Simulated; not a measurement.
Gas-phase electronic energies from the program, PBE0-D4/def2-TZVP geometries. CBS: MP2 limit from def2 TZ/QZ plus the TZ coupled-cluster correction, frozen cores. Functionals use def2-TZVPP. B3LYP here is the variant with VWN-RPA as its local correlation; programs differ in this. def2 core potentials past Kr. For Se, Sn outer-core shells are correlated without core-valence functions, which leaves a few kJ/mol of doubt a bond. Scalar relativity is left out up to krypton. Each species was taken in one conformer, which may not be the lowest.

Consider the formal exchange of groups at the Se–Si bond: `O[Si]1([SeH])CN1` + `C[O][SnH]([Cl])[Cl]` → `C[O][Sn]([Cl])([Cl])[SeH]` + `O[SiH]1CN1`.

`O[Si]1([SeH])CN1`:

Z-matrix (Å, degrees):
```
Si
Se 1 2.260
C 1 1.813 2 129.4
O 1 1.636 2 107.5 3 -151.9
N 1 1.682 2 117.0 3 60.8
H 2 1.467 1 91.0 3 -50.0
H 3 1.091 1 116.8 2 -158.5
H 3 1.088 1 126.1 2 -4.1
H 4 0.959 1 117.2 2 -38.4
H 5 1.006 1 137.6 2 127.9
```

`C[O][SnH]([Cl])[Cl]`:

Cartesian coordinates in Å:
```
C -0.872 -1.060 0.581
O -0.767 -0.275 -0.590
Sn 0.661 1.015 -0.796
Cl 0.540 2.486 0.983
Cl 2.666 -0.113 -0.559
H -1.012 -0.443 1.476
H -1.748 -1.702 0.466
H 0.007 -1.697 0.727
H 0.525 1.790 -2.289
```

`C[O][Sn]([Cl])([Cl])[SeH]`:

Cartesian coordinates in Å:
```
C 0.594 -1.485 -0.790
O 0.589 -0.598 0.313
Sn -0.350 1.094 0.202
Cl -2.485 0.604 -0.549
Cl 0.613 2.422 -1.425
Se -0.254 2.233 2.411
H 1.122 -2.388 -0.477
H 1.119 -1.060 -1.653
H -0.420 -1.766 -1.098
H -0.528 0.944 3.066
```

`O[SiH]1CN1`:

```xyz
9

O     1.915   -0.845   -0.253
Si    0.746    0.228    0.128
C    -0.945    0.326   -0.548
N    -0.709   -0.320    0.797
H     1.627   -1.733   -0.473
H     1.444    1.436    0.603
H    -1.359   -0.347   -1.296
H    -1.449    1.294   -0.541
H    -1.271   -0.038    1.582
```

| level | ΔE (kcal/mol) | difference from CCSD(T)/CBS |
| --- | --- | --- |
| r2SCAN-D4 | -4.1 | 1.2 |
| PBE0-D4 | -3.8 | 1.5 |
| B3LYP-D4 | -5.2 | 0.1 |
| ωB97M-V | -3.9 | 1.4 |
| PBE | -4.2 | 1.1 |
| r2SCAN | -4.0 | 1.3 |
| PBE0 | -3.8 | 1.5 |
| HF/def2-TZVPP | -4.9 | 0.4 |
| SCS-MP2/def2-TZVPP | -4.7 | 0.6 |
| CCSD/def2-TZVPP | -3.9 | 1.4 |
| HF/def2-QZVPP | -5.2 | 0.1 |
| MP2/def2-QZVPP | -5.5 | -0.2 |
| SCS-MP2/def2-QZVPP | -5.5 | -0.2 |
| HF/CBS(def2) | -5.3 | 0.0 |
| MP2/CBS(def2) | -5.9 | -0.6 |
| CCSD/CBS(def2) | -5.2 | 0.1 |
| CCSD(T)/CBS | -5.3 | 0 |

Largest T1 diagnostic among the species: 0.013.

CCSD(T)/CBS has its own doubt, a few kJ/mol and more with outer-core shells, so smaller differences from it don't rank the levels.

Wall-clock times of runs on species here (9 to 10 atoms): PBE0-D4/def2-TZVPP single point (4 runs), 2.4 to 4.2 s each on 2 to 4 threads, plus one NVIDIA H100 GPU for one of the runs; B97M-V/def2-TZVPP single point (2 runs), 8 to 13 s each on 2 to 4 threads; MP2/def2-QZVPP single point (4 runs), 8 to 29 s each on 2 to 4 threads, plus one NVIDIA H100 GPU for one of the runs; CCSD(T)/def2-TZVPP single point (4 runs), 11 s to 5.2 min each on 2 to 4 threads, plus one NVIDIA H100 GPU for one of the runs. They ran on various AMD EPYC and Arm Neoverse processors. The hosts and some GPUs were shared, so the times are rough. The program was a development build.
